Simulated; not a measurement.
Consider the formal exchange of groups at a B–S bond: `CSBO[SiH3]` + `C=O` → `O=CBO[SiH3]` + CH₃SH.

Program: an electronic-structure code. Geometries: PBE0-D4/def2-TZVP. ΔE: electronic, gas phase. CCSD(T)/CBS adds triple-zeta CCSD(T) − MP2 to the extrapolated MP2 energy (def2 sets, frozen cores). This one scheme is used for every species. Functionals use def2-TZVPP. Each species was taken in one conformer, which may not be the lowest.

`CSBO[SiH3]`:

Z-matrix (Å, degrees):
```
C
S 1 1.808
H 1 1.089 2 109.2
H 1 1.089 2 109.8 3 120.2
H 1 1.089 2 109.3 3 -119.5
B 2 1.799 1 102.8 3 -121.6
O 6 1.352 2 121.0 1 -179.9
H 6 1.199 2 119.3 1 0.1
Si 7 1.654 6 135.1 2 -0.2
H 9 1.481 7 106.7 6 178.0
H 9 1.484 7 109.9 6 -62.5
H 9 1.484 7 110.0 6 58.5
```

`C=O`:

Z-matrix (Å, degrees):
```
C
O 1 1.195
H 1 1.109 2 122.0
H 1 1.109 2 122.0 3 -180.0
```

`O=CBO[SiH3]`:

Cartesian coordinates in Å:
```
O -1.213 0.943 0.772
C -1.309 1.002 -0.436
B -0.252 0.180 -1.337
O 0.669 -0.522 -0.678
Si 1.013 -0.769 0.946
H -2.119 1.619 -0.880
H -0.271 0.183 -2.535
H -0.107 -1.457 1.626
H 1.399 0.497 1.606
H 2.188 -1.676 0.916
```

CH₃SH:

```xyz
6

C     0.476   -0.063   -0.104
S    -0.969    0.021    0.977
H     0.378   -0.858   -0.842
H     1.325   -0.290    0.542
H     0.662    0.890   -0.597
H    -1.872    0.300    0.024
```

Question: Is it downhill or uphill in electronic energy at CCSD(T)/CBS, and by how much? (Estimate.)

Answer: Computed: Uphill: ΔE = +78.9 kJ/mol.

Question: What do these levels give: PBE0, r2SCAN0, HF/def2-SVP, MP2/def2-SVP, CCSD/def2-SVP, MP2/CBS(def2)? (Best estimate.)

Answer: the program gave: PBE0 81.7, r2SCAN0 83.4, HF/def2-SVP 71.2, MP2/def2-SVP 81.1, CCSD/def2-SVP 75.0, MP2/CBS(def2) 85.2 kJ/mol.

Largest T1 diagnostic among the species: 0.015.

Leaving LDA and LC-ωPBE aside and taking each functional with its dispersion term where it has one, the values, not all of them listed here, spread over 10.3 kJ/mol, from ωB97M-V to B97M-V. In def2-TZVPP, CCSD(T) changes the Hartree–Fock value by +3.1 kJ/mol (the triples alone add +1.9 kJ/mol) and MP2 changes it by +9.3 kJ/mol.

Wall times of runs on species here (4 to 12 atoms): PBE0-D4/def2-TZVPP single point (4 runs), 0.35 to 3.4 s each; CCSD(T)/def2-SVP single point (4 runs), 0.2 to 5 s each; B97M-V/def2-TZVPP single point (4 runs), 0.9 to 11 s each; wB97M-V/def2-TZVPP single point (4 runs), 1.1 to 13 s each; CCSD(T)/def2-TZVPP single point (4 runs), 1 s to 3 min each; PBE0-D4/def2-TZVP vibrational analysis (4 runs), 4 s to 2.8 min each. They ran on 2 to 4 threads of Arm Neoverse V1 or Intel Xeon 6975P-C (where recorded). Some hosts were shared, so the times are rough. The program was a development build.
